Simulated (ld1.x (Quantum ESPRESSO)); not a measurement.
## Cf (Z = 98): excitation energies, all-electron against TM

californium, norm-conserving Troullier–Martins (Kleinman–Bylander form), made with ld1.x (Quantum ESPRESSO) 7.5 (LDA (PZ), scalar-relativistic). Core [Xe] 4f14 5d10, reference 5f10 6s2 6p6 6d0 7s0 7p0 (charge +2). Waves: 6p (bound): rc 2.85 bohr; 6d (bound, empty): rc 3.50 bohr; 5f (bound): rc 0.90 bohr; 6s (bound): rc 1.30 bohr. Local part: the s channel. Core correction: a·sin(br)/r model core inside 0.55 bohr.

Energies are relative to the spin-unpolarised reference configuration 5f10 6s2 6p6 6d0 7s0 7p0; without spin polarisation the order of configurations can differ from experiment. Spin-polarised rows fill each open shell by Hund’s rule, majority spin first. Not all tests gave a result: 1 of 9 tests not solved or not reliable. The frozen-core shift is the all-electron ΔE with the core orbitals held at their reference shape minus the fully relaxed ΔE.

| valence configuration | charge | ΔE all-electron (eV) | error AE − PS (meV) | frozen-core shift (meV) |
| --- | --- | --- | --- | --- |
| 5f10 6s2 6p6 6d0 7s1 7p0 | +1 | -12.594 | +81 | -9.3 |
| 5f9 6s2 6p6 6d0 7s0 7p0 | +3 | 25.747 | +83 | -29 |
| 5f10 6s1 6p6 6d0 7s2 7p0 | +1 | 42.725 | +142 | +65 |
| 5f10 6s2 6p6 6d0 7s1 7p1 | 0 | -16.059 | +115 | -12 |
| 5f9 6s2 6p6 6d1 7s2 7p0 | 0 | -14.553 | +181 | -43 |
| 5f10 6s2 6p6 6d0 7s0 7p0 (spin-polarised) | +2 | -2.017 | +30 | +8.6 |
| 5f10 6s2 6p6 6d0 7s2 7p0 (spin-polarised) | 0 | -21.448 | +151 | -6.3 |

Question: What are ΔE and the potential's error for 5f10 6s2 6p6 6d1 7s1 7p0?

Answer: ΔE = -16.212 eV all-electron; the error (AE − PS) is +59 meV.

Levels in the configuration 5f10 6s2 6p6 6d0 7s0 7p0 (spin-polarised):

| level | all-electron (eV) | pseudo (eV) |
| --- | --- | --- |
| 5f up | -19.458 | -19.466 |
| 6s up | -71.877 | -71.949 |
| 6p up | -39.349 | -39.422 |
| 5f down | -17.440 | -17.418 |
| 6s down | -69.981 | -69.914 |
| 6p down | -37.990 | -37.910 |

A variational frozen-core shift is positive and of second order in the change. This column holds negative values, so the frozen-core run of ld1.x carries numerical noise or an error of first order here, and the column gives no more than the rough size of the effect.

The calculation behind this took 3.6 s on one thread (processor not recorded).
